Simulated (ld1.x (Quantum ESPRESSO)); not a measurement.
**Pseudopotential generation for copper: TM, Wu–Cohen, fully relativistic.**

copper, norm-conserving Troullier–Martins (Kleinman–Bylander form), made with ld1.x (Quantum ESPRESSO) 7.5 (Wu–Cohen, fully relativistic). Core [Ne] 3s2, reference 3p6 3d10 4s0.5 4p0.5. Waves: 4s (bound): rc 2.35 bohr; 3p (bound): rc 1.05 bohr; 3d (bound): rc 1.30 bohr. Local part: all-electron potential smoothed inside 0.95 bohr (lloc = -2). Core correction: none.

Open shells are filled in proportion to 2j + 1 (rel_dist='average').

Occupied shells without a wave of their own: 4p. They enter only through the test configuration that unscreens the potential.

All-electron outer shells of the reference configuration (Wu–Cohen, scalar-relativistic, ld1.x):

```json
{"shell": "2p", "level (eV)": "-918.09", "outermost node (bohr)": "–", "outermost maximum (bohr)": "0.16"}
{"shell": "3s", "level (eV)": "-115.62", "outermost node (bohr)": "0.29", "outermost maximum (bohr)": "0.61"}
{"shell": "3p", "level (eV)": "-73.21", "outermost node (bohr)": "0.26", "outermost maximum (bohr)": "0.62"}
{"shell": "3d", "level (eV)": "-6.21", "outermost node (bohr)": "–", "outermost maximum (bohr)": "0.60"}
{"shell": "4s", "level (eV)": "-5.41", "outermost node (bohr)": "0.89", "outermost maximum (bohr)": "2.21"}
{"shell": "4p", "level (eV)": "-1.17", "outermost node (bohr)": "0.97", "outermost maximum (bohr)": "3.39"}
```

Calculated quality:

```json
{
  "Cutoffs needed": "160 Ry and 300 Ry (the cutoffs (Ry, on a coarse ladder) from which the occupation-weighted sum of valence levels, in a spherical-Bessel basis at the reference potential, stays within 10 and 1 mRy of its value at 400 Ry)",
  "Ghost test": "ghost state, extra bound levels that the all-electron valence spectrum of the same l lacks: s at -36.8 eV; a true bound ghost makes a file unfit for plane-wave use (spherical-Bessel basis up to 400 Ry, 20 bohr box)",
  "Largest excitation error": "-105 meV (all-electron minus pseudo) for 3p5 3d10 4s1 4p0, out of 7 test configurations"
}
```

Generation and tests took about 2.4 s on one core of a shared server CPU.
